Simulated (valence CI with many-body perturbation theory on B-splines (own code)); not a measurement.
Which ion has this spectrum?

A relativistic CI+MBPT calculation for an atom or ion with 14 electrons gives these levels (Ry):

| J | Parity | E | g |
| --- | --- | --- | --- |
| 0 | even | 0.00 |  |
| 1 | even | 123.38 | 1.48 |
| 2 | even | 124.28 | 1.14 |
| 2 | odd | 144.57 | 1.47 |
| 1 | odd | 146.91 | 1.02 |
| 2 | odd | 147.41 | 0.75 |
| 1 | odd | 153.26 | 0.91 |
| 1 | even | 169.15 | 0.46 |
| 2 | even | 170.02 | 1.08 |
| 2 | odd | 174.65 | 1.27 |
| 3 | odd | 174.93 | 1.08 |
| 3 | even | 195.90 | 1.31 |
| 2 | even | 197.52 | 1.03 |
| 2 | even | 248.63 | 1.30 |

The energies are calculated, and their last digits are not significant.

(1) Which is it?
A. No88+
B. Md87+
C. Rf90+
D. Cf84+

## Answers

(1) B. Md87+, ground level (3s^2 3p1/2^2) J=0.

The run behind this took 2.1 min (wall time) on one thread of Arm Neoverse V1. The host was shared, so the time is rough.
